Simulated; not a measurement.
Reactions of CH6Cl2O2Si2, SMILES `O[SiH](O)C[SiH](Cl)Cl`.

Isolated molecules relaxed with PBE0-D4/def2-TZVP; ΔE leaves out vibrations. CCSD(T)/CBS adds triple-zeta CCSD(T) − MP2 to the extrapolated MP2 energy (def2 sets, frozen cores). This one scheme is used for every species. Open shells (•) are unrestricted, without spin–orbit coupling. One conformer a species, not always the lowest.

Q: Order these by ΔE at CCSD(T)/CBS, lowest first. (An estimate is asked.)
A. `O[SiH](O)C[SiH](Cl)Cl` + H₂O → `O[SiH](O)O` + `C[SiH](Cl)Cl`
B. `O[SiH](O)C[SiH](Cl)Cl` + H–F → `F[SiH](Cl)Cl` + `C[SiH](O)O`
C. `O[SiH](O)C[SiH](Cl)Cl` + HCl → trichlorosilane + `C[SiH](O)O`
D. `O[SiH](O)C[SiH](Cl)Cl` → `[CH2][SiH](O)O`• + `Cl[SiH]Cl`•
E. `O[SiH](O)C[SiH](Cl)Cl` + CH₄ → `CC[SiH](Cl)Cl` + `O[SiH2]O`
F. `O[SiH](O)C[SiH](Cl)Cl` → `[CH2]` (triplet) + `O[SiH](O)[SiH](Cl)Cl`
G. `O[SiH](O)C[SiH](Cl)Cl` + `O[SiH](F)S` → `O[SiH](O)S[SiH](O)F` + `C[SiH](Cl)Cl`
H. `O[SiH](O)C[SiH](Cl)Cl` + H₂O → `O[SiH](O)C[SiH](O)Cl` + HCl

A: B (-27.1 kcal/mol), A (-22.8 kcal/mol), C (-16.2 kcal/mol), G (-14.2 kcal/mol), H (-3.7 kcal/mol), E (+19.4 kcal/mol), D (+99.7 kcal/mol), F (+125.4 kcal/mol).

Largest T1 diagnostic: 0.012, for `Cl[SiH]Cl`•.

Wall times of runs on species here: PBE0-D4/def2-TZVP vibrational analysis (13 runs), 0.8 s to 1.9 min each. They ran on 2 to 4 threads of various AMD EPYC and Arm Neoverse processors (where recorded). Some shared hosts; development build.
